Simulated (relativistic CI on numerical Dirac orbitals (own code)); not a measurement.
# Level scheme of Fr XLII

These numbers are calculated, not measured: Dirac-Coulomb-Breit CI, separate exchange-only KLI orbitals for each configuration, a model potential for QED, unscaled Slater integrals (own radial code, finite nucleus).

Configuration list (outside the closed core [Ar] 3d10): 4s²4p⁶4d¹⁰, 4s²4p⁶4d⁹4f, 4s²4p⁵4d¹⁰4f, 4s4p⁶4d¹⁰4f, 4s²4p⁶4d⁹5s, 4s²4p⁶4d⁹5p, 4s²4p⁶4d⁹5d, 4s²4p⁵4d¹⁰5s, 4p⁶4d¹⁰4f², 4p⁶4d⁹4f³, 4p⁵4d¹⁰4f³, 4p⁶4d⁹4f²5s, 4p⁶4d⁹4f²5p, 4p⁶4d⁹4f²5d. Double excitations out of closed p, d and f shells are left out; levels of such configurations are missing from the list, as are those of other unlisted configurations, and high levels can miss mixing partners. These lack a partner that the ground configuration has and come out too high: 4s²4p⁵4d¹⁰5s.

```
No.  Configuration  Term  J  E (10³ cm⁻¹)    %  Next component (%)        jj configuration (%)
  1     4s²4p⁶4d¹⁰    ¹S  0           0.0  100                                    closed (100)
  2    4s²4p⁶4d⁹4f   ³P°  0        2048.4  100                             4d5/2^5 4f5/2 (100)
  3    4s²4p⁶4d⁹4f   ³P°  1        2079.0   78              22 ³D°          4d5/2^5 4f5/2 (90)
  4    4s²4p⁶4d⁹4f   ³H°  5        2121.3   57              40 ¹H°         4d5/2^5 4f5/2 (100)
  5    4s²4p⁶4d⁹4f   ³D°  2        2127.0   52              25 ³P°          4d5/2^5 4f5/2 (93)
  6    4s²4p⁶4d⁹4f   ³F°  3        2156.6   58              21 ³D°          4d5/2^5 4f5/2 (95)
  7    4s²4p⁶4d⁹4f   ³G°  4        2163.8   48              23 ¹G°          4d5/2^5 4f5/2 (99)
  8    4s²4p⁶4d⁹4f   ³H°  6        2190.0  100                             4d5/2^5 4f7/2 (100)
  9    4s²4p⁶4d⁹4f   ¹D°  2        2200.9   51              29 ³P°          4d5/2^5 4f7/2 (92)
 10    4s²4p⁶4d⁹4f   ³F°  4        2241.5   65              30 ¹G°          4d5/2^5 4f7/2 (99)
 11    4s²4p⁶4d⁹4f   ³G°  5        2259.8   80              18 ¹H°         4d5/2^5 4f7/2 (100)
 12    4s²4p⁶4d⁹4f   ³D°  3        2268.3   45              42 ¹F°          4d5/2^5 4f7/2 (94)
 13    4s²4p⁶4d⁹4f   ³D°  1        2311.7   74              21 ³P°          4d5/2^5 4f7/2 (56)
 14    4s²4p⁶4d⁹4f   ³H°  4        2434.7   79              17 ¹G°  4d3/2^3 4d5/2^6 4f5/2 (98)
 15    4s²4p⁶4d⁹4f   ¹D°  2        2454.2   45              42 ³F°  4d3/2^3 4d5/2^6 4f5/2 (93)
 16    4s²4p⁶4d⁹4f   ³G°  3        2508.6   71              23 ¹F°  4d3/2^3 4d5/2^6 4f5/2 (97)
 17    4s²4p⁶4d⁹4f   ³D°  2        2509.6   47              33 ³P°  4d3/2^3 4d5/2^6 4f7/2 (91)
 18    4s²4p⁶4d⁹4f   ¹H°  5        2538.6   42              42 ³H°  4d3/2^3 4d5/2^6 4f7/2 (99)
 19    4s²4p⁶4d⁹4f   ³F°  3        2569.5   37              34 ³D°  4d3/2^3 4d5/2^6 4f7/2 (97)
 20    4s²4p⁶4d⁹4f   ³G°  4        2578.4   48              30 ¹G°  4d3/2^3 4d5/2^6 4f7/2 (99)
 21    4s²4p⁶4d⁹4f   ¹P°  1        2843.1   95               4 ³D°  4d3/2^3 4d5/2^6 4f5/2 (63)
 22   4s²4p⁵4d¹⁰4f    ³D  1        4335.9  100                             4p3/2^3 4f5/2 (100)
 23   4s²4p⁵4d¹⁰4f    ³D  2        4381.8   68               32 ³F          4p3/2^3 4f5/2 (87)
 24   4s²4p⁵4d¹⁰4f    ³G  4        4384.4   56               40 ¹G         4p3/2^3 4f5/2 (100)
 25   4s²4p⁵4d¹⁰4f    ³F  3        4416.1   53               23 ³G          4p3/2^3 4f5/2 (99)
 26   4s²4p⁵4d¹⁰4f    ³G  5        4450.3  100                             4p3/2^3 4f7/2 (100)
 27   4s²4p⁵4d¹⁰4f    ¹F  3        4483.7   47               40 ³D          4p3/2^3 4f7/2 (99)
 28   4s²4p⁵4d¹⁰4f    ³F  4        4517.8   70               26 ¹G         4p3/2^3 4f7/2 (100)
 29   4s²4p⁵4d¹⁰4f    ¹D  2        4540.4   64               24 ³F          4p3/2^3 4f7/2 (86)
 30    4s²4p⁶4d⁹5s    ³D  3        5124.6  100                                4d5/2^5 5s (100)
```

Energies count from the lowest computed level; ° marks odd parity. Filled j subshells are mostly left out of the jj labels.

The mean weight of the leading LS term, summed over parents, in these 30 levels is 68 %, and that of the leading jj configuration (from the same eigenvectors) 94 %, so jj coupling describes them better and the LS labels are nominal.

At this charge energies of transitions that change n are usually good to better than 1 %, and those within a shell (Δn = 0) to a few per cent.

LS names give the leading component of a level, which can be under half, so a name can repeat, a term be missing and a line seem to break the LS rules.

The run behind this took 1.4 s (wall time) on one thread of Intel Xeon 6975P-C (Granite Rapids). The host was shared with other jobs, which can slow a run.
